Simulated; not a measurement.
`B1[CH2][GeH2][O]1`, relaxed with RKS PBE-D4/def2-SVP in the Gaussian-basis code of the program from a rough embedded geometry. The force threshold is 0.03 eV/Å; the program also tests the step.

Charge 0, multiplicity 1.

Start:

```xyz
9

B     0.157   -1.207   -0.778
C     0.120   -0.505    0.637
Ge   -0.302    1.214   -0.026
O    -0.413    0.101   -1.359
H     0.930   -1.933   -1.241
H     1.100   -0.524    1.117
H    -0.706   -0.940    1.291
H     0.863    2.157   -0.037
H    -1.749    1.637    0.396
```

Problem. How much energy does the relaxation release, and in how many steps? (Estimate.)

Solution. Computed: 206.73 kJ/mol, in 9 steps, 1 of them rejected.

Problem. Which bonds change most? (An estimate is asked.)

Solution. The calculation gave: B1–O4 from 1.541 to 1.370 Å; Ge3–O4 from 1.740 to 1.886 Å; C2–Ge3 from 1.889 to 1.969 Å.

Problem. Give the relaxed structure. (Best estimate.)

Solution. The calculation gave: 
```xyz
9

B     0.220   -0.977   -0.790
C     0.214   -0.581    0.772
Ge   -0.322    1.164    0.035
O    -0.137    0.122   -1.527
H     0.481   -2.041   -1.328
H     1.193   -0.609    1.292
H    -0.538   -1.091    1.407
H     0.679    2.350   -0.014
H    -1.789    1.662    0.152
```
